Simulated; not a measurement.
Lu2+, 69 electrons, occupied as [Xe] 4f14 6s1.

Method: scalar-relativistic Kohn-Sham, LDA (Slater exchange, Perdew-Wang correlation), spin-polarised, spherical densities, point nucleus; open shells are filled with parallel spins first (spin-orbit coupling, left out, can overturn this in heavy ions); computed with a radial shooting solver on a logarithmic mesh with Libxc functionals.

Energy parts (hartree):
total: -14553.7943
kinetic: 15901.1012
electron-nucleus: -35831.1600
Hartree: 5667.1270
exchange-correlation: -290.8625

Orbitals (lengths in bohr, moments of r in powers of bohr; <r^-3> diverges for s and p1/2; r(90%) holds 90 % of the orbital's charge):
| orbital | occ. | eigenvalue (hartree) | <r^-3> | r(90%) | <r^4> | <r^2> |
|---|---|---|---|---|---|---|
| 1s up | 1 | -2322.885 | - | 0.0351 | 7.082e-07 | 0.0005126 |
| 1s down | 1 | -2322.884 | - | 0.0351 | 7.082e-07 | 0.0005126 |
| 2s up | 1 | -395.9835 | - | 0.127 | 0.0001083 | 0.007927 |
| 2s down | 1 | -395.9831 | - | 0.127 | 0.0001083 | 0.007927 |
| 2p up | 3 | -348.5663 | 16850 | 0.119 | 0.00008353 | 0.006498 |
| 2p down | 3 | -348.5659 | 16850 | 0.119 | 0.00008353 | 0.006498 |
| 3s up | 1 | -90.20965 | - | 0.312 | 0.004037 | 0.05177 |
| 3s down | 1 | -90.20944 | - | 0.312 | 0.004037 | 0.05177 |
| 3p up | 3 | -75.98287 | 3695 | 0.318 | 0.004296 | 0.05232 |
| 3p down | 3 | -75.98267 | 3695 | 0.318 | 0.004296 | 0.05232 |
| 3d up | 5 | -58.87551 | 483.3 | 0.299 | 0.003337 | 0.04347 |
| 3d down | 5 | -58.87528 | 483.3 | 0.299 | 0.003337 | 0.04347 |
| 4s up | 1 | -18.44572 | - | 0.687 | 0.09717 | 0.2583 |
| 4s down | 1 | -18.44538 | - | 0.687 | 0.09716 | 0.2583 |
| 4p up | 3 | -13.77579 | 845.2 | 0.740 | 0.1296 | 0.2940 |
| 4p down | 3 | -13.77535 | 845.3 | 0.740 | 0.1296 | 0.2940 |
| 4d up | 5 | -7.68513 | 93.29 | 0.824 | 0.1988 | 0.3487 |
| 4d down | 5 | -7.68451 | 93.30 | 0.824 | 0.1987 | 0.3487 |
| 4f up | 7 | -1.00075 | 13.93 | 1.24 | 1.368 | 0.6848 |
| 4f down | 7 | -0.99920 | 13.96 | 1.23 | 1.321 | 0.6787 |
| 5s up | 1 | -2.89241 | - | 1.69 | 3.515 | 1.535 |
| 5s down | 1 | -2.88932 | - | 1.68 | 3.488 | 1.531 |
| 5p up | 3 | -1.80452 | 108.8 | 2.03 | 7.361 | 2.170 |
| 5p down | 3 | -1.79863 | 109.5 | 2.02 | 7.189 | 2.150 |
| 6s up | 1 | -0.67264 | - | 4.32 | 150.2 | 10.20 |
| 6s down | 0 | -0.63666 | - | 4.37 | 156.0 | 10.32 |

The highest occupied level is 6s up at -18.304 eV. Spin moment in Bohr magnetons: 1. The density falls to 0.001 e/bohr^3 at r = 4.03 bohr. For comparison, the ionisation energy in NIST's Atomic Spectra Database is 20.959 eV (measured). In exact Kohn-Sham theory the highest level is minus the ionisation energy, but local and semilocal functionals leave it too shallow, through self-interaction and a potential that decays too fast; potentials with the right tail come closer.

Timing: the run behind this took 0.31 s on one thread of Intel Xeon Platinum 8375C. The host was shared with other jobs, which can slow a run.
